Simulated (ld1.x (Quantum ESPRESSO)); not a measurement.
## Logarithmic derivatives: copper (Cu), PAW

Cu, PAW, made with ld1.x (Quantum ESPRESSO) 7.5 (PBE, scalar-relativistic). Core [Ne], reference 3s2 3p6 3d8 4s0 4p0 (charge +3). Waves: 3s (bound): rcut 0.95, rcutus 1.15 bohr; 4s (bound, empty): rcut 0.95, rcutus 1.15 bohr; 3p (bound): rcut 1.30, rcutus 1.45 bohr; 4p (bound, empty): rcut 1.30, rcutus 1.45 bohr; 3d (bound): rcut 1.50, rcutus 1.70 bohr; 3d channel at -3.15 Ry: rcut 1.50, rcutus 1.70 bohr. Local part: all-electron potential smoothed inside 1.40 bohr (lloc = -2). Core correction: Bessel-smoothed model core, default radius (core density twice the valence density). Augmentation charge: PSQ, radius 0.95 bohr.

The phase is arctan(r·u′/u) with u = r·R(r), unwrapped; energies in Ry, scanned from -14 to 5 Ry. A pole is an energy at which the radial function vanishes at the test radius. The pseudo phase is shifted by a multiple of π to meet the all-electron one at the reference energy, and phase errors are pseudo minus all-electron; the curves can meet again beyond the range given. Levels narrower than the energy grid can be missing from the lists of poles.

| channel | radius (bohr) | reference energy (Ry) | poles, all-electron | poles, pseudo | unbroken range about the reference energy with phases within 0.05 rad | phase error 1 Ry above the reference energy (rad) |
| --- | --- | --- | --- | --- | --- | --- |
| s | 1.85 | -2.54 | -11.76, 2.38 | -11.76, 2.38 | the whole range | -0.000 |
| p | 1.85 | -1.92 | -8.57, 3.93 | -8.57, 4.13 | the whole range | +0.002 |
| d | 1.85 | -3.59 | -3.29 | -3.29 | below 0.6 | -0.000 |

Phases in the s channel:

| E (Ry) | all-electron | pseudo |
| --- | --- | --- |
| -14.00 | 1.394 | 1.394 |
| -13.52 | 1.387 | 1.387 |
| -13.04 | 1.379 | 1.379 |
| -12.56 | 1.364 | 1.364 |
| -12.08 | 1.307 | 1.307 |
| -11.60 | -1.696 | -1.696 |
| -11.12 | -1.747 | -1.747 |
| -10.64 | -1.763 | -1.763 |
| -10.16 | -1.775 | -1.775 |
| -9.68 | -1.786 | -1.786 |
| -9.20 | -1.797 | -1.797 |
| -8.72 | -1.809 | -1.809 |
| -8.24 | -1.822 | -1.822 |
| -7.76 | -1.837 | -1.837 |
| -7.28 | -1.855 | -1.855 |
| -6.80 | -1.876 | -1.876 |
| -6.32 | -1.901 | -1.901 |
| -5.84 | -1.933 | -1.933 |
| -5.36 | -1.974 | -1.974 |
| -4.88 | -2.028 | -2.028 |
| -4.40 | -2.106 | -2.106 |
| -3.92 | -2.221 | -2.221 |
| -3.44 | -2.409 | -2.409 |
| -2.96 | -2.732 | -2.732 |
| -2.48 | -3.236 | -3.236 |
| -2.00 | -3.759 | -3.759 |
| -1.52 | -4.105 | -4.105 |
| -1.04 | -4.308 | -4.308 |
| -0.56 | -4.432 | -4.432 |
| -0.08 | -4.514 | -4.514 |
| 0.40 | -4.574 | -4.574 |
| 0.88 | -4.619 | -4.619 |
| 1.36 | -4.654 | -4.654 |
| 1.84 | -4.684 | -4.684 |
| 2.32 | -4.710 | -4.710 |
| 2.80 | -4.732 | -4.732 |
| 3.28 | -4.753 | -4.754 |
| 3.76 | -4.774 | -4.774 |
| 4.24 | -4.793 | -4.793 |
| 4.72 | -4.814 | -4.814 |

The run behind this took 2.4 s of wall time on one thread (processor not recorded).
